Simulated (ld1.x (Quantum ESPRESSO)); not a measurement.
The numbers below are computed, except where a source is named.
## Pseudopotentials across the periodic table

Generated with ld1.x 7.5 (TM, RRKJ, ultrasoft, PAW), atompaw 4.2 or ONCVPSP 4.0.1. The cutoff is in Ry: for ld1.x and atompaw files where the sum of valence levels is converged to 10 mRy in a Bessel basis, for ONCV files where the hardest occupied wave has 1 mHa per electron of residual kinetic energy. The error is the largest all-electron minus pseudo excitation energy over each file’s own test configurations (ionisations up to +4, promotions, holes and added fractions of an electron), all of which were solved. The labels leave out finer settings (local radius, basis sizes, second energies), which also bear on the numbers. Spin-polarised tests are not counted. The rows are a selection from randomly drawn settings: files with unsolved tests, undetermined cutoffs or missed reference levels are left out.

A true bound ghost makes a file unfit for plane-wave use even where its test errors are small: the radial tests pick states by their node count and pass the ghost by.

```csv
element,potential,cutoff (Ry),largest error (meV),bound ghosts
Ne,"PAW, LDA (PZ), non-relativistic, rc 0.80/1.10 (sp), local smoothed, core correction yes, reference 2s2 2p6",70,+102,none
Cl,"RRKJ, LDA (PZ), scalar-relativistic, rc 1.10/1.20/1.20 (spd), local s, core correction no, reference 3s2 3p4",60,+270,none
Co,"PAW, LDA (PZ), scalar-relativistic, rc 1.45/1.25/1.75/1.50 (spdf), local f, core correction yes, reference 3s2 3p6 3d7 4s2 4p0",55,-3.4,none
Ta,"ultrasoft, PBE, scalar-relativistic, rc 3.10/2.70/2.54 (spd), local smoothed, core correction no, reference 5p6 5d3 6s1.5 6p0.5",15,+12,none
Po,"TM, PBE, scalar-relativistic, rc 1.45/2.25/1.55 (spd), local s, core correction yes, reference 5d10 6s1.75 6p4.25",70,-175,none
```

Question: Fill in the row for Kr: TM, revPBE, scalar-relativistic, rc 1.30/1.40/0.95 (spd), local s, core correction no, reference 3d10 4s2 4p5.75.

Answer: cutoff 300 Ry, largest error -1400 meV, bound ghosts: p.

Cost: 6 timed runs behind this took 0.87 to 2.4 s of wall time each (median 1.8 s), on one thread (processor not recorded).
